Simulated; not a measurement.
A nudged elastic band was laid between two geometries of CH6OSSi2 (11 atoms, charge 0, multiplicity 1).

The calculation used RKS PBE-D4/def2-SVP.

| Property | Result |
| --- | --- |
| movable images | 9 |
| climbing image | yes |
| spring | 5.0 eV/Å² |
| optimiser | quadratic models (default) |
| start path | through a guess of the saddle point |
| force threshold | 0.05 eV/Å |
| iteration limit | 60 |
| end points | relaxed |

First end point:

```xyz
11
Properties=species:S:1:pos:R:3
S -0.720 2.147 -0.149
C 0.481 0.819 0.254
O 0.054 -0.052 1.318
Si -0.613 -1.441 0.539
Si 0.527 -0.444 -1.245
H -0.690 2.754 1.074
H 1.449 1.280 0.543
H -0.114 -2.693 1.204
H -2.118 -1.476 0.518
H 1.919 -0.952 -1.505
H -0.111 0.001 -2.532
```

Last end point:

```xyz
11
Properties=species:S:1:pos:R:3
S -0.596 2.575 -0.588
C 0.379 1.307 -0.200
O 0.394 -0.632 1.910
Si -0.364 -1.471 0.668
Si 0.399 -0.243 -1.231
H -0.466 3.421 0.516
H 0.658 0.255 1.537
H 0.055 -2.916 0.666
H -1.872 -1.417 0.725
H 1.848 -0.586 -1.455
H -0.370 -0.351 -2.529
```

Problem. What changes between the two ends?

Solution. Bonds broken: C2–O3, C2–H7. Bonds formed: O3–H7.

Problem. Give the energies along the band, and the barrier.

Solution. The forces met the threshold. The highest image is number 6 of 0 to 10, 1.85 eV above the first end and 0.30 eV above the last; the last end lies 1.55 eV above the first. The profile has 2 maxima (images 2, 6) with wells between them (image 4): this band takes more than one step, which may be the mechanism or a detour left from its start path. Neighbouring images differ by up to 1.3 eV, so the band resolves the path poorly. A vibrational analysis at the climbing image gives one clearly imaginary mode, 740i cm⁻¹: a first-order saddle point. The orbitals stay closed-shell, which can raise the energy where a bond breaks towards radicals; this wasn't checked here.

```json
{"image": "0", "path coordinate (Å)": "0.00", "energy (eV)": "0.00", "C2–O3 (Å)": "1.44", "C2–H7 (Å)": "1.11", "O3–H7 (Å)": "2.08"}
{"image": "1", "path coordinate (Å)": "0.73", "energy (eV)": "0.40", "C2–O3 (Å)": "1.56", "C2–H7 (Å)": "1.09", "O3–H7 (Å)": "2.02"}
{"image": "2", "path coordinate (Å)": "1.46", "energy (eV)": "1.72", "C2–O3 (Å)": "2.36", "C2–H7 (Å)": "1.09", "O3–H7 (Å)": "2.08"}
{"image": "3", "path coordinate (Å)": "2.18", "energy (eV)": "1.72", "C2–O3 (Å)": "2.98", "C2–H7 (Å)": "1.11", "O3–H7 (Å)": "2.26"}
{"image": "4", "path coordinate (Å)": "2.92", "energy (eV)": "1.69", "C2–O3 (Å)": "3.03", "C2–H7 (Å)": "1.11", "O3–H7 (Å)": "2.30"}
{"image": "5", "path coordinate (Å)": "3.65", "energy (eV)": "1.73", "C2–O3 (Å)": "2.83", "C2–H7 (Å)": "1.12", "O3–H7 (Å)": "1.96"}
{"image": "6", "path coordinate (Å)": "4.38", "energy (eV)": "1.85", "C2–O3 (Å)": "2.52", "C2–H7 (Å)": "1.26", "O3–H7 (Å)": "1.37"}
{"image": "7", "path coordinate (Å)": "4.65", "energy (eV)": "1.71", "C2–O3 (Å)": "2.54", "C2–H7 (Å)": "1.53", "O3–H7 (Å)": "1.10"}
{"image": "8", "path coordinate (Å)": "4.92", "energy (eV)": "1.59", "C2–O3 (Å)": "2.67", "C2–H7 (Å)": "1.77", "O3–H7 (Å)": "1.02"}
{"image": "9", "path coordinate (Å)": "5.19", "energy (eV)": "1.56", "C2–O3 (Å)": "2.79", "C2–H7 (Å)": "1.95", "O3–H7 (Å)": "1.00"}
{"image": "10", "path coordinate (Å)": "5.46", "energy (eV)": "1.55", "C2–O3 (Å)": "2.87", "C2–H7 (Å)": "2.05", "O3–H7 (Å)": "1.00"}
```

Problem. What is the geometry of the highest image?

Solution. 
```xyz
11
Properties=species:S:1:pos:R:3
S -0.385 2.591 -0.488
C 0.352 1.148 -0.144
O 0.240 -0.419 1.825
Si -0.418 -1.491 0.781
Si 0.404 -0.375 -1.234
H -0.393 3.193 0.760
H 0.517 0.645 1.000
H 0.073 -2.917 0.856
H -1.925 -1.521 0.640
H 1.868 -0.691 -1.402
H -0.268 -0.219 -2.573
```

Run time: 19 min on 2 threads of Arm Neoverse V1, on a shared host, peak memory 0.16 GiB.
